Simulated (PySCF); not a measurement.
One of the candidates below gave these computed data.

All candidates are C6H13PSi2.

- NMR, other nuclei: isotropic shieldings of nuclei other than C and H, by class: 394 (1 Si), 418 (1 Si), 633 (1 P) ppm [GIAO PBE0/pcSseg-1]
- 1H NMR: chemical shifts (computed TMS as zero) by class: 5.81 (1 H), 5.75 (1 H), 4.82 (2 H), 4.57 (2 H), 2.01 (3 H), 0.56 (1 H), 0.18 (3 H) ppm [GIAO PBE0/pcSseg-1]
- Rotational structure: rotational constants A, B, C: 2.795, 0.309, 0.290 GHz [GFN2-xTB]
- 13C NMR: chemical shifts (computed TMS as zero) by class: 134.2 (1 C), 132.5 (1 C), 120.0 (1 C), 94.1 (1 C), 26.6 (1 C), -6.3 (1 C) ppm [GIAO PBE0/pcSseg-1]
- Dipole: 0.97 D [PBE0/pcSseg-1]

Electronic properties: PySCF, gas phase, density fitting. Levels stand in brackets. Isolated species at its GFN2-xTB geometry (one conformer only). NMR values are class means; diastereotopic atoms form classes of their own.

Problem. Which candidate is it?
A. `C=CCC#C[SiH2]P[SiH2]C`
B. `C=C(C)C#C[SiH2]P[SiH2]C`
C. `Cc1c([SiH3])[pH]c([SiH3])c1C`

Solution. B. It is `C=C(C)C#C[SiH2]P[SiH2]C`. Numbering: `[CH2:1]=[C:2]([CH3:3])[C:4]#[C:5][SiH2:6][PH:7][SiH2:8][CH3:9]`. 6 carbons fall into 6 classes; from least to most shielded: fully substituted alkene carbon [C2] (134.2 ppm), terminal =CH2 carbon [C1] (132.5 ppm), alkyne carbon [C4] (120.0 ppm), alkyne carbon [C5] (94.1 ppm), allylic carbon [C3] (26.6 ppm), Si-methyl carbon [C9] (-6.3 ppm). Hydrogen classes from least to most shielded: 1 H on a terminal =CH2 carbon, C1 (5.81 ppm), 1 H on a terminal =CH2 carbon, C1 (5.75 ppm), 2 H on an SiH2 silicon, Si6 (4.82 ppm), 2 H on an SiH2 silicon, Si8 (4.57 ppm), 3 H on an allylic carbon, C3 (2.01 ppm), 1 H on a three-coordinate phosphorus, P7 (0.56 ppm), 3 H on an Si-methyl carbon, C9 (0.18 ppm). The other shieldings belong to: 394 ppm, SiH2 silicon [Si8]; 418 ppm, SiH2 silicon [Si6]; 633 ppm, three-coordinate phosphorus [P7]. The optimised geometry has point group C1 and is an asymmetric top.

The others, at the same levels:
- `Cc1c([SiH3])[pH]c([SiH3])c1C` fails: it has 3 carbon classes against 6; its computed 13C shifts are 168.4 (2 C), 143.0 (2 C), 21.5 (2 C) ppm, 1H shifts are 5.07 (1 H), 4.44 (6 H), 2.40 (6 H) ppm and rotational constant A is 1.617 GHz (against 2.795 GHz).
- `C=CCC#C[SiH2]P[SiH2]C` fails: its computed 13C shifts are 138.1 (1 C), 124.1 (1 C), 117.1 (1 C), 86.7 (1 C), 27.5 (1 C), -6.5 (1 C) ppm, 1H shifts are 6.09 (1 H), 5.98 (1 H), 5.67 (1 H), 4.81 (2 H), 4.54 (2 H), 3.23 (2 H), 0.58 (1 H), 0.18 (3 H) ppm and rotational constant A is 2.935 GHz (against 2.795 GHz).

Each candidate is one conformer, not necessarily the lowest. The conformers computed, where there is a choice (atom-mapped SMILES and torsion angles):
- `[CH2:1]=[C:2]([CH3:3])[C:4]#[C:5][SiH2:6][PH:7][SiH2:8][CH3:9]`: C5–Si6–P7–Si8 144°, Si6–P7–Si8–C9 74°
- `[CH2:1]=[CH:2][CH2:3][C:4]#[C:5][SiH2:6][PH:7][SiH2:8][CH3:9]`: C1–C2–C3–C4 -3°, C5–Si6–P7–Si8 153°, Si6–P7–Si8–C9 72°

Timing: 3 timed runs behind this (PBE0/pcSseg-1 NMR shielding; inputs of 22 atoms) needed 1.7 to 2.6 min of wall time each, on one thread of Arm Neoverse N1 (where recorded). Some hosts were shared with other jobs, which can slow a run.
